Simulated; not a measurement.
A made-up structure of C2H4BF, closed shell:

```xyz
8
angstrom
B -0.3607 1.1820 -0.4189
C -0.1452 -0.3342 -0.3170
C 0.4909 -0.9299 0.6943
F -0.6266 -1.1167 -1.3080
H -0.9371 1.6607 -1.3463
H 0.0680 1.8643 0.4612
H 0.6273 -2.0051 0.7377
H -0.1763 0.9803 0.6982
```

It is relaxed with PBE-D4/def2-SVP and then PBE0-D4/def2-TZVP. Atoms count as bonded within 1.22 times the sum of their covalent radii (H–H: 0.88 Å). The end point is not checked to be a true minimum.

(1) Does its bonding change? (A judgement: the text doesn't fix the answer.)

Answers

(1) The calculation gives: Yes. Formed: C3–H8; broken: B1–H8.

Where it ends: The first stage lowers the energy by 5.18 eV in 13 steps. It ends as C₂H₄BF ([BH2][C]([CH2])[F]):
B1  (-0.510, 1.294, -0.629)
C2  (-0.242, -0.200, -0.400)
C3  (0.346, -0.692, 0.693)
F4  (-0.625, -1.072, -1.358)
H5  (-1.041, 1.678, -1.625)
H6  (-0.168, 2.057, 0.223)
H7  (0.521, -1.754, 0.826)
H8  (0.659, -0.010, 1.471)
(Å)

Labels in which every atom is bracketed show which atoms are joined, not bond orders.

For scale, one of the runs: PBE0-D4/def2-TZVP relaxation, 148 basis functions, launched by `dft run in.yaml --threads 2 --pin off --events-out ev --progress --plain --max-ram 4352MiB`. The run took about 15 s on 2 CPU threads of an Arm Neoverse V1 (shared host).
